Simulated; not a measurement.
Results of a calculation; reference values are marked as such.
Species: the mendelevium ion Md2+. Configuration: [Rn] 5f13. Level of theory: non-relativistic Kohn-Sham, SCAN, spin-polarised, spherical densities, point nucleus; open shells are filled with parallel spins first (spin-orbit coupling, left out, can overturn this in heavy ions); meta-GGA in the generalised Kohn-Sham scheme; relativity is left out, which matters for an element this heavy (a radial shooting solver on a logarithmic mesh with Libxc functionals).

X-ray form factor f0, the Fourier transform of the density (f0(0) = 99):

| sin(theta)/lambda (1/angstrom) | f0 (electrons) |
|---|---|
| 0.05 | 98.022 |
| 0.1 | 95.269 |
| 0.15 | 91.207 |
| 0.2 | 86.412 |
| 0.25 | 81.398 |
| 0.3 | 76.520 |
| 0.4 | 67.794 |
| 0.5 | 60.547 |
| 0.6 | 54.498 |
| 0.8 | 45.112 |
| 1 | 38.441 |
| 1.25 | 32.345 |
| 1.5 | 27.355 |
| 2 | 19.419 |

The run behind this needed 0.33 s of wall time on one thread (processor not recorded).
